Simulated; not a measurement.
All-electron atom: Db in [Rn] 5f14 6d3.5 7s1.5 (fractional occupations, a model configuration). All-electron calculation, scalar-relativistic Kohn-Sham, PBE, spin-polarised, spherical densities, point nucleus; open shells are filled with parallel spins first (spin-orbit coupling, left out, can overturn this in heavy ions). Program: a radial shooting solver on a logarithmic mesh with Libxc functionals.

Unscreened Slater integrals over Kohn-Sham orbitals (hartree). They are taken over the spin-up orbitals.

| integral | value |
|---|---|
| F0(6d,6d) | 0.35701 |
| F2(6d,6d) | 0.17967 |
| F4(6d,6d) | 0.11634 |
| F0(6d,7s) | 0.31597 |
| G2(6d,7s) | 0.13061 |
| F0(6d,5f) | 0.46610 |
| F2(6d,5f) | 0.12105 |
| F4(6d,5f) | 0.058123 |
| G1(6d,5f) | 0.051016 |
| G3(6d,5f) | 0.040474 |
| G5(6d,5f) | 0.031108 |
| F0(6d,6p) | 0.43966 |
| F2(6d,6p) | 0.19082 |
| G1(6d,6p) | 0.19979 |
| G3(6d,6p) | 0.12373 |
| F0(7s,7s) | 0.29262 |
| F0(7s,5f) | 0.37501 |
| G3(7s,5f) | 0.016066 |
| F0(7s,6p) | 0.36037 |
| G1(7s,6p) | 0.039105 |
| F0(5f,5f) | 1.0058 |
| F2(5f,5f) | 0.50279 |
| F4(5f,5f) | 0.33064 |
| F6(5f,5f) | 0.24383 |
| F0(5f,6p) | 0.73640 |
| F2(5f,6p) | 0.30446 |
| G2(5f,6p) | 0.17368 |
| G4(5f,6p) | 0.13167 |
| F0(6p,6p) | 0.63282 |
| F2(6p,6p) | 0.34519 |

Derived for the open shells (J is the average intra-shell exchange parameter used in DFT+U). 6d: Racah B = F2/49 - 5 F4/441 = 0.002348 hartree, C = 35 F4/441 = 0.009233 hartree, C/B = 3.93, F4/F2 = 0.647, J = (F2 + F4)/14 = 0.02114 hartree.

Time and hardware: the run behind this took 0.56 s (wall time) on one thread (processor not recorded).
